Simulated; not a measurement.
C₄H₆CdI₂N₆⁺, that is CdI2(tzH)2 with one electron fewer. Total charge 1; doublet. Geometry PBE-D4/def2-SVP, that of the neutral singlet; atoms count from 1.

```xyz
19

Cd   -1.1121   -1.1643    1.1862
I    -0.0340   -3.6528    1.3553
I    -3.2456    0.2198    2.1429
N    -1.3109   -0.5004   -1.0964
C    -2.3850    0.1640   -1.6176
C    -2.1585    0.3041   -2.9778
N    -0.9469   -0.2948   -3.1661
N    -0.4347   -0.7806   -2.0300
H    -3.2154    0.4839   -0.9745
H    -2.7350    0.7580   -3.7891
H    -0.4209   -0.4127   -4.0364
N     0.8993    0.0695    1.5355
C     2.0828   -0.4798    1.9409
C     2.9848    0.5610    2.0967
N     2.2594    1.6682    1.7652
N     1.0000    1.3716    1.4260
H     2.1821   -1.5644    2.0785
H     4.0337    0.6019    2.4043
H     2.5568    2.6476    1.7565
```

In the def2 sets Cd, I take a core potential; there is no spin–orbit coupling.

Question: Estimate the Mulliken populations from the PBE0/def2-SVP orbitals of the program.

Answer: 
```tsv
atom	charge (e)	spin (α − β)	d electrons
Cd1	0.71	-0.04	10.04
I2	-0.05	0.52	–
I3	-0.05	0.52	–
N4	-0.30	0.00	–
C5	0.08	0.00	–
C6	0.08	0.00	–
N7	-0.08	0.00	–
N8	0.02	0.00	–
H9	0.09	0.00	–
H10	0.11	0.00	–
H11	0.20	0.00	–
N12	-0.30	0.00	–
C13	0.08	0.00	–
C14	0.08	0.00	–
N15	-0.08	0.00	–
N16	0.02	0.00	–
H17	0.09	0.00	–
H18	0.11	0.00	–
H19	0.20	0.00	–
```
Mulliken values and Mayer orders depend strongly on the basis.

Question: Where does the spin sit?

Answer: Summed by element: Cd -0.04, I 1.05, N 0.00, C 0.00, H 0.00, of 1 unpaired in all. Largest on single atoms: I3 0.52, I2 0.52, Cd1 -0.04.

Question: And the Mayer bond orders between bonded heavy atoms (over 0.3)?

Answer: Cd1–I2 0.69 (2.72 Å); Cd1–I3 0.69 (2.72 Å); N4–C5 1.30 (1.37 Å); N4–N8 1.37 (1.31 Å); C5–C6 1.46 (1.39 Å); C6–N7 1.23 (1.36 Å); N7–N8 1.21 (1.34 Å); N12–C13 1.30 (1.37 Å); N12–N16 1.37 (1.31 Å); C13–C14 1.46 (1.39 Å); C14–N15 1.23 (1.36 Å); N15–N16 1.21 (1.34 Å). Values over 0.3 also appear between atoms too far apart for a bond (I2–I3 0.46 at 5.09 Å); they arise where an orbital or an unpaired electron spreads over both atoms.
